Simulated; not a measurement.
Final energies of NiO in kcal/mol relative to the state "triplet", each level at its own relaxed geometry (unnamed code in def2-TZVP; open shells unrestricted; singlets unrestricted at PBE, unrestricted at r2SCAN, unrestricted at B3LYP (VWN5), unrestricted at PBE0). These are local relaxations, not a global search.

A dagger marks a broken-symmetry M_S = 0 solution, which mixes the singlet with higher spin states; where it is the zero, the whole column rests on it.

The multiplicity alone is fixed; the levels may sit in different spatial states of the open shells.

The structure taken as zero, at PBE0/def2-TZVP:

```xyz
2

Ni     0.0202    -0.0045    -0.8064
O     -0.0202     0.0045     0.8064
```
Charge 0, spin multiplicity 3.

```json
[
 {"state": "singlet", "ends at PBE0 as": "bonds of the start (C∞v)", "PBE": "7.9†", "r2SCAN": "9.4†", "B3LYP (VWN5)": "9.4†", "PBE0": "8.9†"},
 {"state": "triplet", "ends at PBE0 as": "bonds of the start (C∞v)", "PBE": "0.0", "r2SCAN": "0.0", "B3LYP (VWN5)": "0.0", "PBE0": "0.0"},
 {"state": "quintet", "ends at PBE0 as": "bonds of the start (C∞v)", "PBE": "34.9", "r2SCAN": "29.9", "B3LYP (VWN5)": "32.4", "PBE0": "…"}
]
```

Question: Estimate the withheld PBE0 energies.

Answer: 
- quintet, PBE0: 27.8

singlet at PBE0: With <S²> = 1.01, this M_S = 0 solution mixes singlet and triplet and is not a pure singlet.
